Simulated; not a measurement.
Isomer energy: PBE against PBE0 for 8 period-4 main-group species (kcal/mol; each level at its own relaxed geometries; where no basis is named, def2-TZVP; DFT functionals carry a dispersion term only where D3 is named).

| species | quantity | PBE |
|---|---|---|
| C2H6GaN (SMILES C/N=[CH]\[GaH2]), singlet | bonds 1 C–C, 1 C–Ga, 1 C–H, 1 C–N, 2 Ga–H, 3 H–N (Cs) above C[N][CH][GaH2] (Cs) | 48.3 |
| Ge2H10Si2, singlet | [SiH3][GeH2][SiH2][GeH3] (Cs) above [SiH3][GeH]([SiH3])[GeH3] (Cs) | 3.3 |
| [C4H11Ge]+, singlet | CC[C+](C)[GeH3] (C1) above C[C+](C)[CH2][GeH3] (Cs) | 25.6 |
| Ge2H2O2, singlet | [O]=[GeH][GeH]=[O] (C2h) above bonds 2 Ge–H, 4 Ge–O (C2v) | 77.5 |
| C2H8Ge2 (SMILES C=[CH][GeH2][GeH3]), singlet | bonds 1 C–C, 4 C–H, 1 Ge–Ge, 5 Ge–H (C1) above C=[CH][GeH2][GeH3] (C1) | 27.1 |
| Ge2H6O2, singlet | [OH][GeH]([OH])[GeH3] (Cs) above [OH][GeH2][O][GeH3] (C1) | -1.0 |
| Ge3H6, singlet | [GeH3][Ge][GeH3] (C2) above [GeH2]1[GeH2][GeH2]1 (D3h) | 9.1 |
| Ga2H3N, singlet | [NH2][GaH][Ga] (Cs) above [Ga][NH][GaH2] (Cs) | 14.0 |

**Question.** Predict the sign and size of the difference between PBE and PBE0 for these rows.

**Answer.** Over these rows PBE lies above PBE0 in 0 and below it in 8. Mean signed difference -2.70 kcal/mol (median -1.15), mean absolute 2.70 kcal/mol. Range: -10.7 (Ge2H2O2, singlet) to -0.2 (Ge2H10Si2, singlet); nearest: Ge2H10Si2, singlet.

| species | quantity | PBE | PBE0 | PBE − PBE0 |
|---|---|---|---|---|
| Ge2H2O2, singlet | [O]=[GeH][GeH]=[O] (C2h) above bonds 2 Ge–H, 4 Ge–O (C2v) | 77.5 | 88.2 | -10.7 |
| C2H8Ge2 (SMILES C=[CH][GeH2][GeH3]), singlet | bonds 1 C–C, 4 C–H, 1 Ge–Ge, 5 Ge–H (C1) above C=[CH][GeH2][GeH3] (C1) | 27.1 | 32.4 | -5.3 |
| Ge3H6, singlet | [GeH3][Ge][GeH3] (C2) above [GeH2]1[GeH2][GeH2]1 (D3h) | 9.1 | 10.7 | -1.6 |
| Ge2H6O2, singlet | [OH][GeH]([OH])[GeH3] (Cs) above [OH][GeH2][O][GeH3] (C1) | -1.0 | 0.5 | -1.5 |
| C2H6GaN (SMILES C/N=[CH]\[GaH2]), singlet | bonds 1 C–C, 1 C–Ga, 1 C–H, 1 C–N, 2 Ga–H, 3 H–N (Cs) above C[N][CH][GaH2] (Cs) | 48.3 | 49.2 | -0.8 |
| Ga2H3N, singlet | [NH2][GaH][Ga] (Cs) above [Ga][NH][GaH2] (Cs) | 14.0 | 14.8 | -0.8 |
| [C4H11Ge]+, singlet | CC[C+](C)[GeH3] (C1) above C[C+](C)[CH2][GeH3] (Cs) | 25.6 | 26.2 | -0.6 |
| Ge2H10Si2, singlet | [SiH3][GeH2][SiH2][GeH3] (Cs) above [SiH3][GeH]([SiH3])[GeH3] (Cs) | 3.3 | 3.6 | -0.2 |

Energies are electronic, between relaxed structures, without zero-point terms. PBE0 is itself an approximate functional, so these are differences between two approximations. How the rows were picked: each rests on the lowest structure that PBE0 found for a species, and only if it has the bonds drawn (isomer and cluster sets apart). 55 such values of this class stand on points that pass the checks (modes over 15 cm⁻¹, clear bonding, no singlet with degenerate open orbitals and, where defined, T1 under 0.022 for singlets or 0.03 for open shells and <S²> within 0.1 of the pure value); species with a large T1 in CCSD(T) are not taken. For 44 of them PBE reaches like points (same bonds, angles within 12°, torsions within 30°, angle sums at three-coordinate atoms within 8°) that pass too; the other 11 are left out, so the spread may be understated. These 8, one a species, are a random draw from those not tabulated elsewhere. Differences are taken before rounding.

C2H6GaN (SMILES C/N=[CH]\[GaH2]), singlet: The multiplicity was held at 1; other spin states were not compared, and one may lie lower.
